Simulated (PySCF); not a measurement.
# Field gradients at the hydrogen positions

C₅H₇F₃N₂.
Numbering: `[CH3:1][C@@H:2]1[CH2:3][NH:4][N:5]=[C:6]1[C:7]([F:8])([F:9])[F:10]` (hydrogens: H11, H12, H13 on C1; H14 on C2; H15, H16 on C3; H17 on N4)

Geometry (GFN2-xTB, Å), atoms numbered from 1 in this order:
```xyz
17
C5H7F3N2 angstrom
C     -0.9222    1.4722    0.0023
C     -0.3671    0.1818   -0.5934
C     -1.3164   -1.0278   -0.4646
N     -0.4680   -2.0514    0.1519
N      0.6859   -1.5583    0.5785
C      0.8328   -0.3549    0.1701
C      2.0672    0.4315    0.4146
F      3.1392   -0.3227    0.6676
F      2.3778    1.2107   -0.6410
F      1.9431    1.2797    1.4600
H     -1.8324    1.7608   -0.5181
H     -0.1995    2.2779   -0.0978
H     -1.1474    1.3411    1.0587
H     -0.0880    0.3589   -1.6369
H     -1.6770   -1.3901   -1.4284
H     -2.1760   -0.7926    0.1724
H     -0.8590   -2.8047    0.6943
```

Level: PBE0/pcSseg-1 (PySCF, non-relativistic); Q(2H) = 0.00286 b; rigid geometry, the same for H and D, with no vibrational averaging.

**Question.** Rank these positions by the coupling χzz of a deuteron there, largest first.
A. H15 (methylene hydrogen)
B. H17 (N–H hydrogen)
C. H12 (methyl hydrogen)
D. H16 (methylene hydrogen)

**Answer.** B (275 kHz), C (210 kHz), A (202 kHz), D (196 kHz).

**Question.** Tabulate Vzz, the asymmetry η and χzz = 234.96 MHz × Q × Vzz for every hydrogen position.

**Answer.** 
| atom | bonded to | bond length (Å) | Vzz (au) | η | χzz (kHz) |
| --- | --- | --- | --- | --- | --- |
| H11 | C1 | 1.087 | 0.3150 | 0.02 | 212 |
| H12 | C1 | 1.087 | 0.3122 | 0.03 | 210 |
| H13 | C1 | 1.088 | 0.3112 | 0.03 | 209 |
| H14 | C2 | 1.095 | 0.2949 | 0.01 | 198 |
| H15 | C3 | 1.091 | 0.3000 | 0.03 | 202 |
| H16 | C3 | 1.095 | 0.2916 | 0.05 | 196 |
| H17 | N4 | 1.007 | 0.4085 | 0.20 | 275 |

**Question.** Average by the element that carries the hydrogen.

**Answer.** on C: 204 kHz over 6 positions, mean bond length 1.091 Å; on N: 275 kHz over 1 position, mean bond length 1.007 Å.

**Question.** A static deuteron (I = 1) shows a doublet split by (3/2)χ, (3/4)χ(1 + η) and (3/4)χ(1 − η) with the field along z, y and x of the gradient. What are these for H11?

**Answer.** With |χ| = 211.7 kHz and η = 0.024: 317, 162 and 155 kHz, to first order and without motion.

Isolated species at its GFN2-xTB geometry, gas phase. GFN2-xTB bond lengths can be off by several hundredths of an ångström, more for odd bonds, and the gradients follow them. The basis is small and wasn't made for field gradients, so the couplings can be 20 % off.

Timing: the PBE0/pcSseg-1 NMR shielding run behind this (17 atoms in its input) took 2 min of wall time on one thread (processor not recorded).
